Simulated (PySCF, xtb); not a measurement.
In(F)2(Cl)(HOMe) (CH4ClF2InO), SMILES CO.[F][In]([F])[Cl] (of its parts, which are bonded in the computed structure), neutral, multiplicity 1.

Harmonic wavenumbers (cm⁻¹) from GFN2-xTB (xtb 6.7.1) at its own minimum, in rising order: 36, 58, 76, 91, 110, 134, 159, 166, 225, 285, 341, 343, 574, 1030, 1054, 1130, 1269, 1404, 1452, 1461, 2968, 2975, 3021, 3415.

Problem. What does PBE0-D3(BJ)/def2-SVP run with PySCF give at its own minimum? (Estimate from the structure and the level; the computed values follow.)

Solution. 53, 76, 84, 108, 127, 138, 171, 208, 332, 383, 586, 613, 711, 1073, 1115, 1183, 1356, 1465, 1471, 1483, 3072, 3181, 3202, 3713. Paired by order, the mean absolute difference is 89 cm⁻¹ and the zero-point energies are 34.0 and 37.0 kcal/mol.
